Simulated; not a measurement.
Consider the ligand exchange at the Si–C bond: `CC1(F)C=C1[SiH3]` + `CO[SiH](O)Cl` → `CO[SiH](Cl)O[SiH3]` + `CC1(F)C=C1`.

Program: an electronic-structure code. Geometries: PBE0-D4/def2-TZVP. ΔE: electronic, gas phase. CCSD(T)/CBS adds triple-zeta CCSD(T) − MP2 to the extrapolated MP2 energy (def2 sets, frozen cores). Functionals use def2-TZVPP. B3LYP here is the variant with VWN-RPA as its local correlation; programs differ in this. One conformer a species, not always the lowest.

`CC1(F)C=C1[SiH3]`:

Cartesian coordinates in Å:
```
C -1.680 -0.525 0.886
C -0.184 -0.477 0.868
F 0.311 -1.731 1.225
C 0.658 0.659 1.178
C 0.649 0.300 -0.082
Si 1.233 0.486 -1.820
H -2.043 -0.776 1.886
H -2.045 -1.287 0.194
H -2.095 0.441 0.595
H 1.057 1.324 1.929
H 2.168 1.633 -1.926
H 1.915 -0.764 -2.235
H 0.058 0.717 -2.698
```

`CO[SiH](O)Cl`:

Cartesian coordinates in Å:
```
C -0.939 1.193 -0.627
O 0.231 0.682 -0.025
Si 0.626 -0.884 0.140
O 1.940 -1.004 1.082
Cl -0.983 -1.867 0.967
H -1.837 0.792 -0.148
H -0.931 2.277 -0.510
H -0.971 0.957 -1.695
H 0.945 -1.545 -1.136
H 1.919 -0.602 1.952
```

`CO[SiH](Cl)O[SiH3]`:

Cartesian coordinates in Å:
```
C 0.738 0.969 2.128
O 0.224 0.148 1.102
Si 0.939 -0.163 -0.320
Cl 1.418 1.613 -1.235
O -0.098 -0.993 -1.228
Si -1.657 -1.034 -1.754
H 1.689 0.583 2.509
H 0.888 1.993 1.773
H 0.014 0.980 2.944
H 2.188 -0.930 -0.172
H -2.493 -1.761 -0.768
H -2.176 0.345 -1.929
H -1.674 -1.751 -3.051
```

`CC1(F)C=C1`:

Z-matrix (Å, degrees):
```
C
C 1 1.498
H 1 1.090 2 110.4
H 1 1.092 2 110.4 3 -120.3
H 1 1.092 2 110.4 3 120.3
F 2 1.398 1 108.4 3 180.0
C 2 1.462 1 126.8 3 33.7
C 2 1.462 1 126.8 3 -33.8
H 7 1.078 2 147.4 1 70.4
H 8 1.078 2 147.4 1 -70.4
```

```tsv
level	ΔE (kJ/mol)	difference from CCSD(T)/CBS
PBE-D4	-64.7	16.1
r2SCAN-D4	-76.2	4.6
PBE0-D4	-71.4	9.4
B3LYP-D4	-81.0	-0.2
ωB97X-V	-80.3	0.5
ωB97M-V	-79.9	0.9
B2PLYP	-81.2	-0.4
PBE	-64.1	16.7
r2SCAN	-76.0	4.8
PBE0	-70.8	10.0
B3LYP	-80.0	0.8
HF/def2-TZVPP	-99.0	-18.2
MP2/def2-TZVPP	-79.1	1.7
SCS-MP2/def2-TZVPP	-83.4	-2.6
CCSD/def2-TZVPP	-83.3	-2.5
CCSD(T)/def2-TZVPP	-79.8	1.0
HF/def2-QZVPP	-101.3	-20.5
MP2/def2-QZVPP	-80.5	0.3
SCS-MP2/def2-QZVPP	-84.7	-3.9
HF/CBS(def2)	-101.6	-20.8
MP2/CBS(def2)	-80.1	0.7
CCSD/CBS(def2)	-84.3	-3.5
CCSD(T)/CBS	-80.8	0
```

Largest T1 diagnostic among the species: 0.011.

From PBE to PBE0 (25 % exact exchange), in def2-TZVPP and without D4, ΔE moves by −6.7 kJ/mol. In def2-TZVPP, CCSD(T) changes the Hartree–Fock value by +19.2 kJ/mol (the triples alone add +3.5 kJ/mol) and MP2 changes it by +19.9 kJ/mol.

CCSD(T)/CBS has its own doubt, a few kJ/mol and more with outer-core shells, so smaller differences from it don't rank the levels.

Wall-clock times of runs on species here (10 to 13 atoms): PBE-D4/def2-TZVPP single point (4 runs), 3 to 11 s each on 2 to 4 threads, plus one NVIDIA H100 GPU for one of the runs; r2SCAN-D4/def2-TZVPP single point (4 runs), 6 to 28 s each on 2 to 4 threads, plus one NVIDIA H100 GPU for one of the runs; wB97X-V/def2-TZVPP single point (4 runs), 7 to 11 s each on 2 to 4 threads, plus one NVIDIA H100 GPU for one of the runs; B97M-V/def2-TZVPP single point, 14 s on 2 threads; PBE0-D4/def2-TZVP relaxation (4 runs), 30 to 66 s each on 2 to 4 threads, plus one NVIDIA H100 GPU for 2 of the runs; PBE0-D4/def2-TZVP vibrational analysis, 3.4 min on 2 threads. They ran on various AMD EPYC, Arm Neoverse and Intel Xeon processors. The hosts and some GPUs were shared, so the times are rough. The program was a development build.
